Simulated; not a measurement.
Reaction (redistribution): `F[SiH2]C1[SiH2][SiH2]1` + `C[C](F)(F)[GeH3]` → `CC(F)(F)[SiH2]F` + `[GeH3][CH]1[SiH2][SiH2]1`

Program: an electronic-structure code. Geometries: PBE0-D4/def2-TZVP. ΔE: electronic, gas phase. CBS: MP2 limit from def2 TZ/QZ plus the TZ coupled-cluster correction, frozen cores. DFT in def2-TZVPP. B3LYP here is the variant with VWN-RPA as its local correlation; programs differ in this. For Ge outer-core shells are correlated without core-valence functions, which leaves a few kJ/mol of doubt a bond. Scalar relativity is left out up to krypton. Each species was taken in one conformer, which may not be the lowest. Close contacts that the SMILES don't draw, and that count in the energies: H···Si 1.63 Å in `F[SiH2]C1[SiH2][SiH2]1`.

`F[SiH2]C1[SiH2][SiH2]1`:

Z-matrix (Å, degrees):
```
Si
Si 1 2.512
C 1 1.823 2 51.8
H 1 1.476 2 116.5 3 106.4
H 1 1.480 2 124.6 3 -101.1
H 1 1.625 2 44.6 3 -164.0
H 2 1.526 1 80.9 3 -103.0
Si 3 1.835 1 119.4 2 -110.7
H 3 1.090 1 112.8 2 110.5
F 8 1.605 3 111.4 1 -74.2
H 8 1.485 3 109.2 1 44.3
H 8 1.483 3 111.4 1 166.9
```

`C[C](F)(F)[GeH3]`:

Z-matrix (Å, degrees):
```
C
C 1 1.501
H 1 1.091 2 110.2
H 1 1.091 2 110.2 3 -120.4
H 1 1.093 2 109.2 3 119.8
F 2 1.372 1 108.9 3 -62.3
F 2 1.372 1 108.9 3 -177.3
Ge 2 2.003 1 116.2 3 60.2
H 8 1.535 2 108.5 1 59.5
H 8 1.535 2 108.5 1 -59.8
H 8 1.532 2 108.3 1 179.9
```

`CC(F)(F)[SiH2]F`:

Cartesian coordinates in Å:
```
C -0.554 0.951 -0.932
C -0.619 -0.183 0.048
F -1.194 -1.269 -0.564
F -1.463 0.160 1.083
Si 1.027 -0.730 0.861
F 2.064 -1.068 -0.306
H -0.158 1.845 -0.448
H -1.559 1.160 -1.306
H 0.093 0.684 -1.769
H 1.570 0.393 1.659
H 0.794 -1.942 1.675
```

`[GeH3][CH]1[SiH2][SiH2]1`:

Cartesian coordinates in Å:
```
Ge -0.454 0.792 1.542
C -0.563 0.156 -0.289
Si 0.070 -1.591 -0.663
Si 0.973 0.331 -1.386
H -0.561 2.328 1.593
H -1.576 0.178 2.400
H 0.906 0.372 2.130
H -1.514 0.431 -0.744
H -0.778 -2.418 -1.554
H 0.601 -2.351 0.493
H 2.156 0.960 -0.752
H 0.738 0.810 -2.769
```

```tsv
level	ΔE (kJ/mol)	difference from CCSD(T)/CBS
r2SCAN-D4	-22.4	-1.3
PBE0-D4	-19.1	2.0
ωB97X-V	-28.2	-7.1
ωB97M-V	-9.7	11.4
B2PLYP	-21.6	-0.5
r2SCAN	-22.6	-1.5
PBE0	-20.3	0.8
B3LYP	-19.6	1.5
MP2/def2-TZVPP	-24.2	-3.1
SCS-MP2/def2-TZVPP	-25.6	-4.5
CCSD/def2-TZVPP	-21.4	-0.3
CCSD(T)/def2-TZVPP	-19.3	1.8
HF/def2-QZVPP	-37.3	-16.2
MP2/def2-QZVPP	-25.1	-4.0
HF/CBS(def2)	-37.2	-16.1
CCSD/CBS(def2)	-23.2	-2.1
CCSD(T)/CBS	-21.1	0
```

Largest T1 diagnostic among the species: 0.014.

In def2-TZVPP, CCSD(T) changes the Hartree–Fock value by +18.4 kJ/mol (the triples alone add +2.1 kJ/mol) and MP2 changes it by +13.5 kJ/mol. From PBE to PBE0 (25 % exact exchange), in def2-TZVPP and without D4, ΔE moves by −5.9 kJ/mol.

CCSD(T)/CBS has its own doubt, a few kJ/mol and more with outer-core shells, so smaller differences from it don't rank the levels.

Wall-clock times of runs on species here (11 to 12 atoms): PBE0-D4/def2-TZVPP single point (4 runs), 3.3 to 3.7 s each; B97M-V/def2-TZVPP single point, 8 s; wB97X-V/def2-TZVPP single point (4 runs), 7.5 to 9 s each; MP2/def2-QZVPP single point (4 runs), 25 to 29 s each; PBE0-D4/def2-TZVP relaxation (4 runs), 17 to 33 s each; CCSD(T)/def2-TZVPP single point (4 runs), 2.3 to 5.6 min each. They ran on 4 threads of various AMD EPYC, Arm Neoverse and Intel Xeon processors. The hosts were shared, so the times are rough. The program was a development build.
